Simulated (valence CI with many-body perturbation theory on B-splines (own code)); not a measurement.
**At⁶⁴⁺: magnetic and hyperfine properties of the levels**

Computed by relativistic CI+MBPT: three valence electrons over a frozen Dirac-Fock core [Ar], radial functions for each j: 9 s, 9 p, 10 d, 8 f, 5 g, 3 h, 1 i, with the one-electron correlation potential Σ1 (screened to all orders), the two-electron term Σ2, the three-electron term Σ3, Breit, model QED; selected single and double excitations, second order for the rest (own B-spline code, finite nucleus).

No measured spectrum was set against this ion. As an estimate, large intervals hold to a few tenths of a per cent, small ones and those within an open d or f shell to about a per cent. The list stops below the first excitations out of the core. Only levels of the ground parity were solved; by the run's estimate the other parity begins above the list, which can be wrong where configurations are misplaced.

A/g_I is the dipole constant over the nuclear g factor μ/I (μ in nuclear magnetons, uniformly magnetised nucleus), B/Q the quadrupole constant per barn. Both hold the static response of the core; the bare values leave it out. Large factors of s and p1/2 electrons are usually good to 5 to 10 %; those of open d and f shells near neutrality can be off by tens of per cent, and small factors of p3/2, d and f electrons come from cancelling terms and can be off by a factor of two or in sign, in half-filled shells by more. B is blank for J = 1/2, where it vanishes, and for nearly pure S terms. Energies count from the lowest level.

Levels are named by their leading jj configuration (3d3/2^4 stands for four electrons in 3d with j = 3/2), which in mixed levels can hold well under half, so a name can repeat and another be missing. Letters in brackets count levels of one name in rising energy.

| Level | E (cm⁻¹) | g | A/g_I (MHz) | A/g_I bare | B/Q (MHz/b) | B/Q bare |
| --- | --- | --- | --- | --- | --- | --- |
| (3d3/2^3) J=3/2 | 0 | 0.742 | 178000 | 177000 | -117000 | -118000 |
| (3d3/2^2 3d5/2) J=5/2 [a] | 1066100 | 1.052 | 101000 | 101000 | -62700 | -63300 |
| (3d3/2^2 3d5/2) J=3/2 | 1124200 | 1.147 | 80700 | 81700 | -17000 | -17100 |
| (3d3/2^2 3d5/2) J=9/2 | 1154400 | 1.018 | 115000 | 115000 | 133000 | 134000 |
| (3d3/2^2 3d5/2) J=7/2 | 1162900 | 1.023 | 111000 | 112000 | 54400 | 54600 |
| (3d3/2^2 3d5/2) J=1/2 | 1176400 | 1.769 | -82200 | -78400 |  |  |
| (3d3/2^2 3d5/2) J=5/2 [b] | 1413800 | 1.200 | 68700 | 69900 | 205000 | 207000 |
| (3d3/2 3d5/2^2) J=7/2 | 2211700 | 1.126 | 79200 | 80100 | -21300 | -21500 |

The run behind this needed 41 s on one thread of Arm Neoverse V1. The host was shared, so the time is rough.
